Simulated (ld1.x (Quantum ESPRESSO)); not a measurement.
# Cutoff test, Co, TM

* Element: cobalt
* Generator: ld1.x (Quantum ESPRESSO) 7.5
* Type: norm-conserving Troullier–Martins (Kleinman–Bylander form)
* Functional: PBEsol
* Relativity: scalar-relativistic
* Frozen core: [Ne] 3s2
* Valence charge: 15
* Reference configuration: 3p6 3d7 4s2 4p0
* Partial waves: 4s (bound): rc 2.60 bohr; 3p (bound): rc 1.25 bohr; 4f channel at 0.35 Ry: rc 2.40 bohr; 3d (bound): rc 1.20 bohr
* Local potential: the d channel
* Core correction: Bessel-smoothed model core inside 1.00 bohr

The pseudo-atom Hamiltonian at the reference potential is diagonalised in spherical Bessel functions j_l(qr) that vanish at 20 bohr, with q² up to the cutoff. All-electron valence levels (Ry): 4s -0.4034, 3p -4.8149, 4p -0.0917, 3d -0.6049.

Q: How do the lowest levels (Ry) of each channel move with the cutoff, and are there ghosts?

A:

```tsv
cutoff (Ry)	s #1	s #2	s #3	p #1	p #2	p #3	f #1	f #2	d #1	d #2	Σ f·Δε (mRy)
8	-1.8827	-0.3990	0.0064	-1.4503	-0.0049	0.0806	0.1126	0.2394	0.0616	0.1430	24861.5
18	-11.6491	-0.4031	0.0063	-3.2357	-0.0468	0.0593	0.1126	0.2394	0.0610	0.1398	14137.4
35	-18.2653	-0.4034	0.0063	-4.5575	-0.0809	0.0507	0.1126	0.2394	0.0599	0.1329	6197.8
55	-21.1720	-0.4034	0.0062	-4.7914	-0.0877	0.0494	0.1126	0.2394	0.0230	0.0757	4536.1
80	-22.0779	-0.4034	0.0062	-4.8143	-0.0888	0.0492	0.1126	0.2394	-0.3231	0.0644	1976.2
120	-22.2758	-0.4034	0.0062	-4.8147	-0.0890	0.0491	0.1126	0.2394	-0.5829	0.0636	155.5
200	-22.2807	-0.4034	0.0062	-4.8149	-0.0890	0.0491	0.1126	0.2394	-0.6047	0.0636	1.5
350	-22.2818	-0.4034	0.0062	-4.8149	-0.0890	0.0491	0.1126	0.2394	-0.6049	0.0636	0.0
400	-22.2818	-0.4034	0.0062	-4.8149	-0.0890	0.0491	0.1126	0.2394	-0.6049	0.0636	0.0
```

Result: ghost state, extra bound levels that the all-electron valence spectrum of the same l lacks: s at -303.2 eV (a true bound ghost makes a file unfit for plane-wave use); 10 mRy is reached at 160 Ry and 1 mRy at 260 Ry.

The calculation behind this needed 2.1 s on one thread (processor not recorded).
